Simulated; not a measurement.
All numbers were calculated with an electronic-structure code.

C$_{6}$H$_{17}$ClN$_{2}$OZr (`CC[N](CC)[Zr]([OH])([Cl])[N](C)C`) at its PBE0-D4/def2-TZVP geometry, where that method's forces vanish. The species carries charge 0 and has multiplicity 1. Zr takes the def2 core potential.

```tsv
atom	x (Å)	y (Å)	z (Å)
C1	2.650	0.361	0.248
C2	1.655	-0.700	-0.202
N3	0.533	-0.176	-0.959
C4	0.881	0.143	-2.328
C5	-0.301	0.658	-3.126
Zr6	-1.335	0.128	-0.197
O7	-1.933	1.960	-0.309
Cl8	-2.857	-1.442	-1.208
N9	-1.198	-0.316	1.760
C10	-1.381	0.528	2.913
C11	-0.976	-1.703	2.096
H12	3.473	-0.095	0.805
H13	3.080	0.898	-0.599
H14	2.159	1.089	0.898
H15	2.176	-1.460	-0.804
H16	1.280	-1.220	0.684
H17	1.280	-0.759	-2.820
H18	1.686	0.892	-2.363
H19	-0.007	0.862	-4.157
H20	-1.113	-0.075	-3.159
H21	-0.687	1.595	-2.710
H22	-2.022	2.824	-0.703
H23	-2.229	0.194	3.526
H24	-1.572	1.558	2.604
H25	-0.489	0.526	3.556
H26	-1.811	-2.116	2.678
H27	-0.056	-1.837	2.683
H28	-0.884	-2.318	1.193
```

**Question.** For each bond, give half the difference of the two atoms' forces along it (eV/Å; positive pushes the atoms apart) under PBE-D4, r2SCAN-D4, B3LYP-D4, ωB97M-V in def2-TZVPP. (Estimate.)

**Answer.** The calculation gave: 
```
   bond  length (Å)  PBE-D4  r2SCAN-D4  B3LYP-D4  ωB97M-V
  C1–C2       1.522    0.01       0.10      0.18     0.13
 C1–H13       1.092    0.10      -0.04     -0.07    -0.07
 C1–H14       1.093    0.10      -0.03     -0.06    -0.06
 C2–H16       1.094    0.09      -0.05     -0.15    -0.11
  N3–C4       1.448    0.07       0.11      0.13     0.19
 N3–Zr6       2.041    0.00      -0.02     -0.01    -0.14
 C5–H20       1.095    0.10      -0.04     -0.08    -0.07
 C5–H21       1.095    0.10      -0.03     -0.07    -0.06
Zr6–Cl8       2.409   -0.02       0.00      0.09     0.08
 O7–H22       0.953    0.34      -0.01     -0.08    -0.06
C10–H25       1.099    0.11      -0.04     -0.07    -0.12
C11–H26       1.098    0.11      -0.04     -0.08    -0.12
C11–H27       1.100    0.11      -0.03     -0.08    -0.11
```

B3LYP here is the variant with VWN-RPA as its local correlation; programs differ in this.

Wall-clock times of runs on this molecule (28 atoms): wB97M-V/def2-TZVPP single point, 10 s; r2SCAN-D4/def2-TZVPP single point, 12 s; B97M-V/def2-TZVPP single point, 13 s; B3LYP-D4/def2-TZVPP single point, 14 s; PBE-D4/def2-TZVPP single point, 15 s; PBE0-D4/def2-TZVP relaxation, 72 s. They ran on one NVIDIA H100 GPU, with 11 threads (processor not recorded). The program was a development build.
